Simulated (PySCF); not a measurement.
Members of one family of related compounds. Method used: TDDFT B3LYP/def2-SVPD, vertical, gas phase, core orbitals frozen in the response (PySCF 2.14.0, density-fitted response routines). Geometries: PBE0-D3(BJ)/def2-SVP; one conformer of each isolated species. Triplets are in the Tamm–Dancoff approximation. 'Strongest' means the level of largest summed f among the lowest 10 singlets; it needn't be the same kind of state in each.

**Question.** Rank by computed lowest singlet excitation energy, highest first.
A. `C[N+](C)(C)[AlH2-][C](Cl)(Cl)Cl`
B. `C[N+](C)(C)[AlH2-][CH2]F`
C. `C[N](C)[AlH2-][N+](C)(C)C`
D. `C[N+](C)([AlH2-][CH2]C(F)(F)F)C`
E. `C=[N][AlH2-][N+](C)(C)C`

**Answer.** D (6.44 eV), B (5.73 eV), A (5.22 eV), C (4.57 eV), E (3.56 eV).

```csv
SMILES,S1 (eV),f (strongest),T1 (eV),strongest (eV),LUMO (eV),α (au),S1 mainly
C[N+](C)(C)[AlH2-][CH2]C(F)(F)F,6.44,0.06,6.25,7.61,-0.27,102.2,H→L (96%)
C[N+](C)(C)[AlH2-][CH2]F,5.73,0.08,5.50,6.71,-0.24,90.1,H→L (91%)
C[N+](C)(C)[AlH2-][C](Cl)(Cl)Cl,5.22,0.04,4.78,6.78,-0.81,129.5,H→L (98%)
C[N](C)[AlH2-][N+](C)(C)C,4.57,0.05,4.52,6.41,-0.02,111.4,H→L (94%)
C=[N][AlH2-][N+](C)(C)C,3.56,0.07,3.00,6.05,-0.38,98.6,H→L (99%)
```

H and L stand for HOMO and LUMO.

Timing: 5 timed runs behind this (TDDFT B3LYP/def2-SVPD; inputs of 20 to 25 atoms) took 2.8 to 9.8 min of wall time each (median 4.8 min), on one thread of various Arm Neoverse processors. The hosts were shared with other jobs.
